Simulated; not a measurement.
All-electron atom: the helium ion He+ in 1s0.5 2s0.5 (fractional occupations, a model configuration). Calculated with a radial shooting solver on a logarithmic mesh with Libxc functionals: non-relativistic Kohn-Sham, BLYP, spin-polarised, spherical densities, point nucleus; open shells are filled with parallel spins first.

Radial electron density D(r) = 4 pi r^2 rho(r):

```
   r/bohr * D(r) (the largest magnitude, 0.602, reaches the edge; | marks zero)
  0.05942 |    *
  0.06541 |     *
    0.072 |      *
  0.07925 |       *
  0.08724 |         *
  0.09603 |          *
   0.1057 |            *
   0.1173 |              *
   0.1291 |                 *
   0.1421 |                   *
   0.1564 |                      *
   0.1722 |                         *
   0.1895 |                             *
   0.2086 |                                *
   0.2297 |                                    *
   0.2528 |                                       *
   0.2783 |                                           *
   0.3063 |                                              *
   0.3372 |                                                 *
   0.3712 |                                                   *
   0.4086 |                                                     *
   0.4497 |                                                      *
    0.495 |                                                      *
   0.5449 |                                                     *
   0.5998 |                                                  *
   0.6603 |                                               *
   0.7268 |                                          *
      0.8 |                                     *
   0.8806 |                                *
   0.9694 |                          *
    1.067 |                     *
    1.175 |                *
    1.293 |             *
    1.423 |           *
    1.567 |          *
    1.724 |          *
    1.898 |           *
    2.089 |             *
      2.3 |              *
    2.552 |               *
    2.809 |               *
    3.092 |               *
    3.404 |             *
    3.747 |           *
    4.124 |        *
     4.54 |      *
    4.997 |   *
    5.501 |  *
    6.055 |*
    6.665 |*
    7.337 *
    8.076 *
     8.89 *
    9.785 *
```

D(r) has 2 maxima, at r = 0.464, 2.72 bohr, and minima at 1.62 bohr, inside which lie 0.52 electrons.

Timing: the calculation behind this took 0.07 s (wall time) on one thread (processor not recorded).
